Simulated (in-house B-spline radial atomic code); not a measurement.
Pa⁵⁺. Computed with a B-spline radial atomic code. Model: all-electron spherical atom, spin shells full or empty, radial basis limit, no spin-orbit coupling, Breit or QED, empty-state partial waves extrapolated as (l+1/2)^-4, RPA, G0W0 and static COHSEX of the highest shell as one setting changes (uncorrelated shells keep exact exchange).

Without the two-electron picture change, core correlation of heavy ions comes too large.

Given: element Pa; charge 5; filled core Xe; hamiltonian one-electron scalar X2C; mean-field start PBE; highest l of empty states 9; nuclear rms radius 5.6995 fm; highest mean-field shell 6p.

Shell: 4f 7 7, 5d 5 5, 6s 1 1, 6p 3 3 (electrons up and down).

| lowest nl shells left uncorrelated | RPA correlation energy (hartree) | G0W0 level (eV) | G0W0 minus most complete (meV) | COHSEX level (eV) | linearised minus solved G0W0 (meV) |
| --- | --- | --- | --- | --- | --- |
| 0 | -7.9242 | -76.737 | 0 | -79.757 | -45.5 |
| 1 | -7.6405 | -76.736 | 0.3 | -79.757 | -45.5 |
| 2 | -7.4157 | -76.736 | 0.4 | -79.757 | -45.5 |
| 3 | -6.7686 | -76.736 | 1.1 | -79.755 | -45.5 |
| 4 | -6.5641 | -76.736 | 0.7 | -79.756 | -45.5 |
| 5 | -5.9263 | -76.74 | -3.5 | -79.766 | -45.6 |
| 6 | -4.8514 | -76.732 | 4.5 | -79.747 | -45.5 |
| 7 | -4.6638 | -76.736 | 0.3 | -79.754 | -45.5 |
| 8 | -4.0959 | -76.764 | -26.8 | -79.816 | -46 |
| 9 | -3.1084 | -76.737 | -0.7 | -79.77 | -45.5 |
| 10 | ? | ? | ? | ? | ? |
| 11 | -1.5415 | -76.644 | 92.9 | -79.594 | -43.8 |
| 12 | ? | ? | ? | ? | ? |
| 13 | -0.33936 | -76.248 | 488.9 | -78.909 | -40.6 |
| 14 | -0.23921 | -76.507 | 229.7 | -79.159 | -46.2 |

(1) What follows for lowest nl shells left uncorrelated = 10?

(2) What follows for lowest nl shells left uncorrelated = 12?

Results:

(1) RPA correlation energy -1.6764 hartree; G0W0 level -76.643 eV; G0W0 minus most complete 93.7 meV; COHSEX level -79.588 eV; linearised minus solved G0W0 -43.8 meV.

(2) RPA correlation energy -1.1227 hartree; G0W0 level -76.634 eV; G0W0 minus most complete 103 meV; COHSEX level -79.597 eV; linearised minus solved G0W0 -44.3 meV.

Timing: 15 timed runs behind this took 0.7 to 3.3 s of wall time each (median 1.9 s), on one thread of Intel Xeon 6975P-C (Granite Rapids). The hosts were shared with other jobs.
